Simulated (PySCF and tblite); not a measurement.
The numbers below are computed, except where a source is named.
5 regioisomers of C5H5BrOSi:

| isomer | SMILES |
| --- | --- |
| A | [O:1]=[CH:2][C:3]1=[CH:4][SiH2:5][C:6]([Br:7])=[CH:8]1 |
| B | [O:1]=[CH:2][C:3]1=[C:4]([Br:5])[SiH2:6][CH:7]=[CH:8]1 |
| C | [O:1]=[CH:2][Si@@H:3]1[CH:4]=[CH:5][C:6]([Br:7])=[CH:8]1 |
| D | [O:1]=[CH:2][C:3]1=[CH:4][Si@H:5]([Br:6])[CH:7]=[CH:8]1 |
| E | [O:1]=[CH:2][C:3]1=[CH:4][CH:5]=[CH:6][Si@@H:7]1[Br:8] |

Protocol: conformer search, at most 3 conformers an isomer, GFN2-xTB geometries, energies B3LYP/def2-SVP (IEF-PCM, acetonitrile) (D3(BJ) added where defined), GIAO shieldings mPW1PW91/pcSseg-1 (IEF-PCM, acetonitrile), weights at 298.15 K with GFN2-xTB thermal terms. Programs: PySCF with density fitting and tblite.

Q: What shifts does each isomer give (ppm)?

A: 
A: ¹H (against TMS): 9.82 (H2, 1H), 7.75 (H8, 1H), 7.57 (H4, 1H). ¹³C (against TMS): 197.8 (C2), 164.4 (C3), 163.0 (C4), 153.9 (C8), 151.2 (C6). ²⁹Si (against TMS): -36.3 (Si5).

B: ¹H (against TMS): 10.37 (H2, 1H), 7.79 (H8, 1H), 6.42 (H7, 1H). ¹³C (against TMS): 194.3 (C2), 181.0 (C4), 157.6 (C3), 155.6 (C8), 133.1 (C7). ²⁹Si (against TMS): -30.8 (Si6).

C: ¹H (against TMS): 11.65 (H2, 1H), 7.39 (H5, 1H), 6.59 (H4, 1H), 6.53 (H8, 1H). ¹³C (against TMS): 247.3 (C2), 163.4 (C5), 162.1 (C6), 136.5 (C4), 134.4 (C8). ²⁹Si (against TMS): -37.3 (Si3).

D: ¹H (against TMS): 9.98 (H2, 1H), 7.84 (H8, 1H), 7.45 (H4, 1H), 6.48 (H7, 1H). ¹³C (against TMS): 199.2 (C2), 162.9 (C3), 161.9 (C4), 154.4 (C8), 137.8 (C7). ²⁹Si (against TMS): 4.3 (Si5).

E: ¹H (against TMS): 9.95 (H2, 1H), 8.06 (H4, 1H), 7.64 (H5, 1H), 7.11 (H6, 1H). ¹³C (against TMS): 198.8 (C2), 172.9 (C4), 156.2 (C5), 152.4 (C6), 149.8 (C3). ²⁹Si (against TMS): -3.5 (Si7). H not on carbon is left out.

Spin–orbit effects of the heavy atoms on shieldings are missing. At a carbon that bears Br the missing effect is some 10 ppm, beside I tens of ppm. Unscaled ²⁹Si shifts at such levels can be off by tens of ppm; differences between conformers or isomers are more reliable. Shifts are unscaled: against experiment ¹³C can be off by 15 ppm or more and ¹H by 0.8 ppm. The search found a single conformer for at least one isomer; other rotamers may be missing.

Run time: the run behind this (13 atoms in its input) took 10 min of wall time on one thread of Intel Xeon Platinum 8259CL, with a peak memory of 1.1 GiB. The host was shared with other jobs.
